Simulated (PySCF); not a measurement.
Isomers of CH12OSi4.

All values: CAM-B3LYP/def2-SVPD (PySCF) at GFN2-xTB geometries, gas phase, one conformer each. Core orbitals are frozen in the response; Δα² is half the sum of the squared differences of the principal polarisabilities.

(1) Rank by mean static polarisability, lowest first.
A. `[CH3:1][SiH2:2][Si@H:3]([OH:4])[SiH2:5][SiH3:6]` with C1–Si2–Si3–O4 180°, Si2–Si3–O4–H -67°, Si2–Si3–Si5–Si6 -58°
B. `[CH3:1][Si@H:2]([OH:3])[SiH:4]([SiH3:5])[SiH3:6]` with C1–Si2–O3–H 53°, C1–Si2–Si4–Si5 169°
C. `[OH:1][SiH2:2][C:3]([SiH3:4])([SiH3:5])[SiH3:6]` with H–O1–Si2–C3 180°
D. `[SiH3:1][O:2][C@@H:3]([SiH3:4])[SiH2:5][SiH3:6]` with Si1–O2–C3–Si4 100°, O2–C3–Si5–Si6 -47°
E. `[OH:1][SiH2:2][SiH2:3][CH2:4][SiH2:5][SiH3:6]` with H–O1–Si2–Si3 62°, O1–Si2–Si3–C4 -71°, Si2–Si3–C4–Si5 55°, Si3–C4–Si5–Si6 56°

(2) Rank by HOMO–LUMO gap, highest first.
A. `[CH3:1][SiH2:2][Si@H:3]([OH:4])[SiH2:5][SiH3:6]` with C1–Si2–Si3–O4 180°, Si2–Si3–O4–H -67°, Si2–Si3–Si5–Si6 -58°
B. `[OH:1][SiH2:2][C:3]([SiH3:4])([SiH3:5])[SiH3:6]` with H–O1–Si2–C3 180°
C. `[CH3:1][Si@@H:2]([SiH3:3])[SiH2:4][SiH2:5][OH:6]` with C1–Si2–Si4–Si5 -55°, Si2–Si4–Si5–O6 -11°, Si4–Si5–O6–H -179°
D. `[CH3:1][SiH2:2][SiH2:3][SiH2:4][O:5][SiH3:6]` with C1–Si2–Si3–Si4 -151°, Si2–Si3–Si4–O5 -19°, Si3–Si4–O5–Si6 173°
E. `[CH3:1][Si@H:2]([OH:3])[SiH:4]([SiH3:5])[SiH3:6]` with C1–Si2–O3–H 53°, C1–Si2–Si4–Si5 169°

Answers

(1) C (17.75 Å³), D (18.44 Å³), E (18.71 Å³), A (19.59 Å³), B (19.84 Å³).

(2) B (10.42 eV), E (9.56 eV), D (9.38 eV), C (9.17 eV), A (8.69 eV).

All values together:

```json
{"SMILES": "C[Si@@H]([SiH3])[SiH2]O[SiH3]", "μ (D)": "0.91", "HOMO (eV)": "-8.98", "LUMO (eV)": "0.12", "α (Å³)": "18.67", "Δα (Å³)": "4.28"}
{"SMILES": "[SiH3]OC([SiH3])([SiH3])[SiH3]", "μ (D)": "0.67", "HOMO (eV)": "-8.97", "LUMO (eV)": "0.63", "α (Å³)": "17.93", "Δα (Å³)": "0.79"}
{"SMILES": "O[SiH2]C([SiH3])([SiH3])[SiH3]", "μ (D)": "1.45", "HOMO (eV)": "-9.94", "LUMO (eV)": "0.49", "α (Å³)": "17.75", "Δα (Å³)": "0.16"}
{"SMILES": "C[Si@H](O)[SiH]([SiH3])[SiH3]", "μ (D)": "1.92", "HOMO (eV)": "-9.12", "LUMO (eV)": "0.44", "α (Å³)": "19.84", "Δα (Å³)": "5.59"}
{"SMILES": "[SiH3]O[C@@H]([SiH3])[SiH2][SiH3]", "μ (D)": "1.02", "HOMO (eV)": "-8.84", "LUMO (eV)": "0.61", "α (Å³)": "18.44", "Δα (Å³)": "2.22"}
{"SMILES": "C[Si@@H]([SiH3])O[SiH2][SiH3]", "μ (D)": "0.71", "HOMO (eV)": "-8.97", "LUMO (eV)": "0.35", "α (Å³)": "18.64", "Δα (Å³)": "5.22"}
{"SMILES": "C[Si@@H]([SiH3])[SiH2][SiH2]O", "μ (D)": "1.56", "HOMO (eV)": "-9.09", "LUMO (eV)": "0.08", "α (Å³)": "19.59", "Δα (Å³)": "4.27"}
{"SMILES": "C[SiH2][Si@H](O)[SiH2][SiH3]", "μ (D)": "1.07", "HOMO (eV)": "-8.69", "LUMO (eV)": "0.00", "α (Å³)": "19.59", "Δα (Å³)": "5.53"}
{"SMILES": "O[SiH2][SiH2]C[SiH2][SiH3]", "μ (D)": "1.92", "HOMO (eV)": "-9.19", "LUMO (eV)": "0.29", "α (Å³)": "18.71", "Δα (Å³)": "3.11"}
{"SMILES": "C[SiH2][SiH2][SiH2]O[SiH3]", "μ (D)": "0.48", "HOMO (eV)": "-9.12", "LUMO (eV)": "0.26", "α (Å³)": "18.78", "Δα (Å³)": "5.77"}
```

Conformers: `[CH3:1][Si@@H:2]([SiH3:3])[SiH2:4][O:5][SiH3:6]` with C1–Si2–Si4–O5 -174°, Si2–Si4–O5–Si6 35°; `[OH:1][SiH2:2][C:3]([SiH3:4])([SiH3:5])[SiH3:6]` with H–O1–Si2–C3 180°; `[CH3:1][Si@H:2]([OH:3])[SiH:4]([SiH3:5])[SiH3:6]` with C1–Si2–O3–H 53°, C1–Si2–Si4–Si5 169°; `[SiH3:1][O:2][C@@H:3]([SiH3:4])[SiH2:5][SiH3:6]` with Si1–O2–C3–Si4 100°, O2–C3–Si5–Si6 -47°; `[CH3:1][Si@@H:2]([SiH3:3])[O:4][SiH2:5][SiH3:6]` with C1–Si2–O4–Si5 -54°, Si2–O4–Si5–Si6 95°; `[CH3:1][Si@@H:2]([SiH3:3])[SiH2:4][SiH2:5][OH:6]` with C1–Si2–Si4–Si5 -55°, Si2–Si4–Si5–O6 -11°, Si4–Si5–O6–H -179°; `[CH3:1][SiH2:2][Si@H:3]([OH:4])[SiH2:5][SiH3:6]` with C1–Si2–Si3–O4 180°, Si2–Si3–O4–H -67°, Si2–Si3–Si5–Si6 -58°; `[OH:1][SiH2:2][SiH2:3][CH2:4][SiH2:5][SiH3:6]` with H–O1–Si2–Si3 62°, O1–Si2–Si3–C4 -71°, Si2–Si3–C4–Si5 55°, Si3–C4–Si5–Si6 56°; `[CH3:1][SiH2:2][SiH2:3][SiH2:4][O:5][SiH3:6]` with C1–Si2–Si3–Si4 -151°, Si2–Si3–Si4–O5 -19°, Si3–Si4–O5–Si6 173°.

Time and hardware: 10 timed runs behind this (TDDFT CAM-B3LYP/def2-SVPD; inputs of 18 atoms) needed 56 s to 1.8 min of wall time each (median 66 s), on one thread of Arm Neoverse N1 or Arm Neoverse V1. The hosts were shared with other jobs.
